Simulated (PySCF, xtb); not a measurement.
Al(H)2(F)(OMe2) (C₂H₈AlFO), SMILES O(C)C.[F][AlH2] (of its parts, which are bonded in the computed structure), neutral, multiplicity 1.

GFN2-xTB (xtb) at its own geometry gives an orbital gap of 6.85 eV and a dipole moment of 6.02 D.

Coordinates come from a ωB97X-D3(BJ)/def2-SVP optimisation. The structure was generated by enumeration; whether it is a known compound was not checked.

Question: What does M06-2X/def2-TZVP run with PySCF give? (An estimate is asked for; the answer gives what the named calculation found.)

Answer: gap 9.66 eV (levels -8.73 and 0.93 eV), dipole 5.56 D.
